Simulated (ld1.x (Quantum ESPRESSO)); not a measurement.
# Logarithmic derivatives: Cr (Z = 24), TM semilocal

chromium (Cr), norm-conserving Troullier–Martins (semilocal form), made with ld1.x (Quantum ESPRESSO) 7.5 (LDA (PZ), scalar-relativistic). Core [Ne], reference 3s2 3p6 3d5 4s1 4p0. Waves: 3p (bound): rc 1.45 bohr; 3d (bound): rc 2.05 bohr; 4f channel at -0.15 Ry: rc 1.95 bohr; 3s (bound): rc 1.10 bohr. Local part: the s channel. Core correction: a·sin(br)/r model core inside 1.05 bohr.

Occupied shells without a wave of their own: 4s. They enter only through the test configuration that unscreens the potential, and ld1.x also counts them in the model core charge.

The phase is arctan(r·u′/u) with u = r·R(r), unwrapped; energies in Ry, scanned from -7 to 5 Ry. A pole is an energy at which the radial function vanishes at the test radius. The pseudo phase is shifted by a multiple of π to meet the all-electron one at the reference energy, and phase errors are pseudo minus all-electron; the curves can meet again beyond the range given. Levels narrower than the energy grid can be missing from the lists of poles.

Task: For each channel, where are the poles, and over which energies does the pseudopotential scatter like the atom?

Result:

```csv
channel,radius (bohr),reference energy (Ry),"poles, all-electron","poles, pseudo",unbroken range about the reference energy with phases within 0.05 rad,phase error 1 Ry above the reference energy (rad)
s,2.26,-5.41,"-5.36, 3.69","-5.36, 3.40",below -0.3,-0.000
p,2.26,-3.33,"-3.23, 4.79","-3.23, 4.67",the whole range,-0.000
d,2.26,-0.23,0.17,0.20,below 1.0,+0.039
f,2.26,-0.15,none,none,the whole range,+0.000
```

ld1.x takes every shell without a wave as core, so the model core holds the 4s electrons as well and exchange and correlation see them twice. This cancels in the reference configuration, but the file is broken for other ones, and its errors say nothing about a proper core correction.

Phases in the s channel:

```csv
E (Ry),all-electron,pseudo
-7.00,1.381,1.381
-6.48,1.367,1.367
-5.96,1.338,1.338
-5.44,-0.712,-0.714
-4.92,-1.752,-1.752
-4.40,-1.785,-1.785
-3.88,-1.810,-1.810
-3.36,-1.836,-1.836
-2.84,-1.868,-1.869
-2.32,-1.910,-1.911
-1.80,-1.971,-1.974
-1.28,-2.067,-2.074
-0.76,-2.241,-2.258
-0.24,-2.616,-2.668
0.28,-3.377,-3.479
0.80,-4.046,-4.112
1.32,-4.352,-4.390
1.84,-4.501,-4.529
2.36,-4.589,-4.611
2.88,-4.647,-4.668
3.40,-4.691,-4.712
3.92,-4.727,-4.750
4.44,-4.759,-4.785
4.96,-4.790,-4.821
```

Time and hardware: the calculation behind this needed 3 s of wall time on one thread (processor not recorded).
